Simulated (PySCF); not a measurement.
Labels have come off several samples. The candidates:

A. `Clc1cccc(C(=O)F)c1`
B. `O=C(Cl)c1ccc(F)cc1`
C. `InChI=1S/C4H8O2Si2/c7-6-8-4-2-1-3-5-4/h1-3H,8H2,7H3`

Spectrum 1. 1H NMR (400 MHz, computed): δ 7.86 (m, 1H), 7.26 (m, 1H), 6.78 (m, 1H), 5.58 (s, 2H), 5.33 (s, 3H). 13C{1H} NMR (computed): δ 157.2 (C), 153.7 (CH), 128.7 (CH), 116.4 (CH).

Spectrum 2. 1H NMR (400 MHz, computed): δ 8.68 (m, 2H), 7.46 (m, 2H). 13C{1H} NMR (computed): δ 178.1 (C), 175.2 (C), 142.4 (CH), 132.3 (C), 121.8 (CH).

Spectrum 3. 1H NMR (400 MHz, computed): δ 8.42 (m, 1H), 8.38 (m, 1H), 7.92 (m, 1H), 7.80 (m, 1H). 13C{1H} NMR (computed): δ 165.0 (C), 147.1 (C), 142.3 (CH), 139.1 (CH), 137.9 (CH), 135.5 (CH), 131.4 (C).

One computed conformer, gas phase, no relativistic terms, one averaged value for each set of equivalent atoms. GFN2-xTB structure; PBE0/pcSseg-1 with gauge-including orbitals; PySCF 2.14.

Chemical shifts δ = σref − σ; 1H and 13C vs TMS, all at this level. Splittings of carbon signals by F and P are missing where no couplings were computed. Where no couplings were computed, multiplicities follow the n + 1 count of equivalent neighbours, and m marks all less simple cases (inequivalent or close neighbours, rings, F or P nearby). Shifts are as computed. Against solution values, carbons near 30 ppm lie about +3 ppm off and those near 130 ppm about +5 ppm; carbons on Cl a further +6 ppm. Of 1211 compounds with measured shifts, 218 miss one by over three times the rms of a fit or turn the order of signals round; such compounds aren't used in these exercises. Carbons bonded to Cl come out too deshielded.

Match each spectrum to its structure.

Answers

1–C, 2–B, 3–A.

- Spectrum 1 (C): 4 13C signals; δC 128.7 is an aromatic CH; δH 7.86 is the hydrogen on an aromatic CH next to the ring oxygen.
- Spectrum 2 (B): 5 13C signals; δC 178.1 is an aromatic carbon bearing fluorine; δH 8.68 is the hydrogen on an aromatic CH.
- Spectrum 3 (A): 7 13C signals; δC 139.1 is an aromatic CH; δC 137.9 is an aromatic CH.

Timing: 3 timed runs behind this (PBE0/pcSseg-1 NMR shielding; inputs of 14 to 16 atoms) took 37 to 80 s of wall time each, on one thread of Arm Neoverse N1 or Intel Xeon at 2.5 GHz (where recorded). Some hosts were shared with other jobs, which can slow a run.
